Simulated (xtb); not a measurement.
xtb input (GFN2-xTB):

```bash
xtb mol.xyz --gfn 2 --sp --chrg 0 --uhf 0
```
mol.xyz:
```
2

Y     -0.00000000    -0.00000000    -0.72850452
Cl     0.00000000     0.00000000     1.67127508
```

Output:

```
           -------------------------------------------------
          |                Calculation Setup                |
           -------------------------------------------------

           -------------------------------------------------
          |                 G F N 2 - x T B                 |
           -------------------------------------------------

        Reference                      10.1021/acs.jctc.8b01176
      * Hamiltonian:
        H0-scaling (s, p, d)           1.850000    2.230000    2.230000
        zeta-weighting                 0.500000
      * Dispersion:
        s8                             2.700000
        a1                             0.520000
        a2                             5.000000
        s9                             5.000000
      * Repulsion:
        kExp                           1.500000    1.000000
        rExp                           1.000000
      * Coulomb:
        alpha                          2.000000
        third order                    shell-resolved
        anisotropic                    true
        a3                             3.000000
        a5                             4.000000
        cn-shift                       1.200000
        cn-exp                         4.000000
        max-rad                        5.000000

          ...................................................
          :                      SETUP                      :
          :.................................................:
          :  # basis functions                  20          :
          :  # atomic orbitals                  18          :
          :  # shells                            6          :
          :  # electrons                        10          :
          :  max. iterations                   250          :
          :  Hamiltonian                  GFN2-xTB          :
          :  restarted?                      false          :
          :  GBSA solvation                  false          :
          :  PC potential                    false          :
          :  electronic temp.          300.0000000     K    :
          :  accuracy                    1.0000000          :
          :  -> integral cutoff          0.2500000E+02      :
          :  -> integral neglect         0.1000000E-07      :
          :  -> SCF convergence          0.1000000E-05 Eh   :
          :  -> wf. convergence          0.1000000E-03 e    :
          :  Broyden damping             0.4000000          :
          :  net charge                          0          :
          :  unpaired electrons                  0          :
          ...................................................

 iter      E             dE          RMSdq      gap      omega  full diag
   1      4.5508307  0.455083E+01  0.553E+01    0.00       0.0  T
   2     -2.7956109 -0.734644E+01  0.351E+01    0.00       1.0  T
   3     -5.7320634 -0.293645E+01  0.236E+01    1.39       1.0  T
   4     -5.7673631 -0.352997E-01  0.211E+01    1.72       1.0  T
   5     -5.7765597 -0.919657E-02  0.200E+01    1.85       1.0  T
   6     -5.8214613 -0.449017E-01  0.103E+01    2.42       1.0  T
   7     -5.8287636 -0.730227E-02  0.681E+00    1.76       1.0  T
   8     -5.8293862 -0.622614E-03  0.232E+00    1.68       1.0  T
   9     -5.8297469 -0.360721E-03  0.180E+00    1.59       1.0  T
  10     -5.8312067 -0.145974E-02  0.180E+00    1.38       1.0  T
  11     -5.8311665  0.401050E-04  0.181E+00    1.39       1.0  T
  12     -5.8315527 -0.386187E-03  0.224E+00    1.29       1.0  T
  13     -5.8329553 -0.140255E-02  0.113E+00    1.06       1.0  T
  14     -5.8331674 -0.212112E-03  0.503E-01    0.95       1.0  T
  15     -5.8331602  0.723730E-05  0.438E-01    0.95       1.0  T
  16     -5.8331721 -0.118926E-04  0.552E-02    0.97       1.3  T
  17     -5.8331771 -0.507525E-05  0.373E-02    0.98       1.9  T
  18     -5.8331785 -0.141742E-05  0.285E-02    0.98       2.5  T
  19     -5.8331794 -0.819292E-06  0.580E-03    0.99      12.2  T
  20     -5.8331794 -0.628433E-07  0.626E-03    0.99      11.3  T
  21     -5.8331794 -0.608624E-08  0.785E-04    0.99      90.1  T
  22     -5.8331794 -0.184821E-10  0.359E-05    0.99    1967.5  T

   *** convergence criteria satisfied after 22 iterations ***

         #    Occupation            Energy/Eh            Energy/eV
      -------------------------------------------------------------
         1        2.0000           -1.0185140             -27.7152
         2        2.0000           -0.5445917             -14.8191
         3        2.0000           -0.3919907             -10.6666
         4        2.0000           -0.3919907             -10.6666
         5        2.0000           -0.3505602              -9.5392 (HOMO)
         6                         -0.3141752              -8.5491 (LUMO)
         7                         -0.3141752              -8.5491
         8                         -0.3108962              -8.4599
         9                         -0.3108962              -8.4599
        10                         -0.3047827              -8.2936
       ...                                ...                  ...
        18                          0.5004552              13.6181
      -------------------------------------------------------------
                  HL-Gap            0.0363850 Eh            0.9901 eV
             Fermi-level           -0.3327118 Eh           -9.0535 eV

 SCC (total)                   0 d,  0 h,  0 min,  0.007 sec
 SCC setup                      ...        0 min,  0.000 sec (  1.660%)
 Dispersion                     ...        0 min,  0.000 sec (  0.288%)
 classical contributions        ...        0 min,  0.000 sec (  0.224%)
 integral evaluation            ...        0 min,  0.001 sec ( 12.940%)
 iterations                     ...        0 min,  0.005 sec ( 68.865%)
 molecular gradient             ...        0 min,  0.001 sec ( 14.264%)
 printout                       ...        0 min,  0.000 sec (  1.490%)

         :::::::::::::::::::::::::::::::::::::::::::::::::::::
         ::                     SUMMARY                     ::
         :::::::::::::::::::::::::::::::::::::::::::::::::::::
         :: total energy              -5.830694491002 Eh    ::
         :: gradient norm              0.043545500866 Eh/a0 ::
         :: HOMO-LUMO gap              0.990085904664 eV    ::
         ::.................................................::
         :: SCC energy                -5.833179435482 Eh    ::
         :: -> isotropic ES           -0.002871572095 Eh    ::
         :: -> anisotropic ES         -0.001000758279 Eh    ::
         :: -> anisotropic XC         -0.002454593085 Eh    ::
         :: -> dispersion             -0.001438844122 Eh    ::
         :: repulsion energy           0.002484944479 Eh    ::
         :: add. restraining           0.000000000000 Eh    ::
         :: total charge              -0.000000000416 e     ::
         :::::::::::::::::::::::::::::::::::::::::::::::::::::

           -------------------------------------------------
          |                Property Printout                |
           -------------------------------------------------

    * Orbital Energies and Occupations

         #    Occupation            Energy/Eh            Energy/eV
      -------------------------------------------------------------
         1        2.0000           -1.0185140             -27.7152
         2        2.0000           -0.5445917             -14.8191
         3        2.0000           -0.3919907             -10.6666
         4        2.0000           -0.3919907             -10.6666
         5        2.0000           -0.3505602              -9.5392 (HOMO)
         6                         -0.3141752              -8.5491 (LUMO)
Note: The following floating-point exceptions are signalling: IEEE_UNDERFLOW_FLAG IEEE_DENORMAL
normal termination of xtb
         7                         -0.3141752              -8.5491
         8                         -0.3108962              -8.4599
         9                         -0.3108962              -8.4599
        10                         -0.3047827              -8.2936
        11                         -0.0194957              -0.5305
        12                         -0.0194957              -0.5305
        13                          0.1003951               2.7319
        14                          0.1003951               2.7319
        15                          0.1010261               2.7491
        16                          0.1010261               2.7491
       ...                                ...                  ...
        18                          0.5004552              13.6181
      -------------------------------------------------------------
                  HL-Gap            0.0363850 Eh            0.9901 eV
             Fermi-level           -0.3327118 Eh           -9.0535 eV

     #   Z          covCN         q      C6AA      α(0)
     1  39 Y        0.721     0.539  2002.220   143.348
     2  17 Cl       0.721    -0.539   116.852    16.534

 Mol. C6AA /au·bohr⁶  :       2912.391618
 Mol. C8AA /au·bohr⁸  :     457382.667608
 Mol. α(0) /au        :        159.881897

Wiberg/Mayer (AO) data.
largest (>0.10) Wiberg bond orders for each atom

 ---------------------------------------------------------------------------
     #   Z sym  total        # sym  WBO       # sym  WBO       # sym  WBO
 ---------------------------------------------------------------------------
     1  39 Y    0.854 --     2 Cl   0.854
     2  17 Cl   0.854 --     1 Y    0.854
 ---------------------------------------------------------------------------

Topologies differ in total number of bonds
Writing topology from bond orders to xtbtopo.mol

molecular dipole:
                 x           y           z       tot (Debye)
 q only:        0.000       0.000      -2.445
   full:       -0.000      -0.000      -1.632       4.149
molecular quadrupole (traceless):
                xx          xy          yy          xz          yz          zz
 q only:        2.178       0.000       2.178       0.000       0.000      -4.357
  q+dip:        2.942       0.000       2.942       0.000       0.000      -5.883
   full:        4.253       0.000       4.253       0.000       0.000      -8.506

           -------------------------------------------------
          | TOTAL ENERGY               -5.830694491002 Eh   |
          | GRADIENT NORM               0.043545500866 Eh/α |
          | HOMO-LUMO GAP               0.990085904664 eV   |
           -------------------------------------------------

------------------------------------------------------------------------
------------------------------------------------------------------------
 total:
 SCF:
```
